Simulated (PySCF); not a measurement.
Identify the unknown among the candidates.

All candidates are C6H5NO2.

| technique | computed result |
| --- | --- |
| 1H NMR | chemical shifts (computed TMS as zero) by class: 8.80 (2 H), 8.07 (1 H), 7.84 (2 H) ppm [GIAO PBE0/pcSseg-1] |
| UV, strongest line | among the 10 lowest singlet transitions: S6 at 6.86 eV (181 nm, f = 0.425) [TDDFT wB97X-D/def2-SVPD] |
| Rotational structure | rotational constants A, B, C: 4.471, 1.163, 0.923 GHz [PBE0-D3(BJ)/def2-SVP] |
| Couplings | largest of the computed one-bond spin–spin couplings (means over like bonds): 13C–1H +243.7, 13C–1H +188.8 (×2), 13C–1H +177.7 (×2) Hz [B3LYP/pcJ-1, spin–dipole term left out] |
| Dipole | 2.51 D [wB97X-D/def2-SVPD] |
| 13C NMR | chemical shifts (computed TMS as zero) by class: 163.0 (1 C), 161.2 (1 C), 157.6 (2 C), 118.5 (2 C) ppm [GIAO PBE0/pcSseg-1] |
| Triplet | lowest triplet excitation (Tamm–Dancoff): 4.31 eV [TDA wB97X-D/def2-SVPD] |

Electronic properties: PySCF, gas phase, density fitting. Levels stand in brackets. Isolated species at its PBE0-D3(BJ)/def2-SVP geometry (one conformer only). NMR values are class means; diastereotopic atoms form classes of their own.

Question: Which candidate is it?
A. `O=C(O)c1ccccn1`
B. `O=COc1ccccn1`
C. `O=COc1ccncc1`

Answer: C. It is `O=COc1ccncc1`. Numbering: `[O:1]=[CH:2][O:3][c:4]1[cH:5][cH:6][n:7][cH:8][cH:9]1`. Its formula, C6H5NO2, gives 5 degrees of unsaturation: 1 ring and 4 π bonds in the structure found (Kekulé form). 6 carbons fall into 4 classes; from least to most shielded: aromatic carbon bearing oxygen [C4] (163.0 ppm), ester carbonyl carbon [C2] (161.2 ppm), aromatic CH next to a ring nitrogen [C6/C8] (157.6 ppm, 2 C), aromatic CH carbon [C5/C9] (118.5 ppm, 2 C). Hydrogen classes from least to most shielded: 2 H on 2 like atoms (aromatic CH next to a ring nitrogen), C6/C8 (8.80 ppm), 1 H on an ester carbonyl carbon, C2 (8.07 ppm), 2 H on 2 aromatic CH carbons, C5/C9 (7.84 ppm, a mean of values up to 1.8 ppm apart in this geometry). The couplings run between: +243.7 Hz, ester carbonyl carbon [C2] and its hydrogen; +188.8 Hz, aromatic CH next to a ring nitrogen [C6] and its hydrogen (with 1 like pair); +177.7 Hz, aromatic CH carbon [C5] and its hydrogen (with 1 like pair). The optimised geometry has point group Cs and is an asymmetric top.

The others, at the same levels:
- `O=COc1ccccn1` fails: it has 6 carbon classes against 4; its computed 13C shifts are 163.0 (1 C), 161.8 (1 C), 154.0 (1 C), 144.8 (1 C), 127.0 (1 C), 119.6 (1 C) ppm and 1H shifts are 8.74 (1 H), 8.53 (1 H), 8.16 (1 H), 7.84 (1 H), 7.17 (1 H) ppm.
- `O=C(O)c1ccccn1` fails: it has 6 carbon classes against 4; its computed 13C shifts are 169.7 (1 C), 154.9 (1 C), 151.5 (1 C), 141.7 (1 C), 132.4 (1 C), 132.0 (1 C) ppm, 1H shifts are 8.88 (1 H), 8.47 (1 H), 7.91 (1 H), 7.37 (1 H), 6.05 (1 H) ppm and lowest triplet excitation (Tamm–Dancoff) is 3.93 eV (against 4.31 eV).

Each candidate is one conformer, not necessarily the lowest. The conformers computed, where there is a choice (atom-mapped SMILES and torsion angles):
- `[O:1]=[CH:2][O:3][c:4]1[cH:5][cH:6][n:7][cH:8][cH:9]1`: O1–C2–O3–C4 0°, C2–O3–C4–C5 179°
- `[O:1]=[CH:2][O:3][c:4]1[cH:5][cH:6][cH:7][cH:8][n:9]1`: O1–C2–O3–C4 0°, C2–O3–C4–C5 4°
- `[O:1]=[C:2]([OH:3])[c:4]1[cH:5][cH:6][cH:7][cH:8][n:9]1`: O1–C2–C4–C5 0°, H–O3–C2–O1 0°

Wall time of the runs with 14 atoms in the input: PBE0/pcSseg-1 NMR shielding (3 runs), 19 to 23 s each; B3LYP/pcJ-1 indirect spin-spin coupling, 42 s; PBE0-D3(BJ)/def2-SVP geometry optimisation, 76 s; TDDFT wB97X-D/def2-SVPD (2 runs), 3.5 to 3.7 min each. They ran on one thread of Intel Xeon Platinum 8559C (where recorded). Each time covers all that its run computed. Some hosts were shared with other jobs.
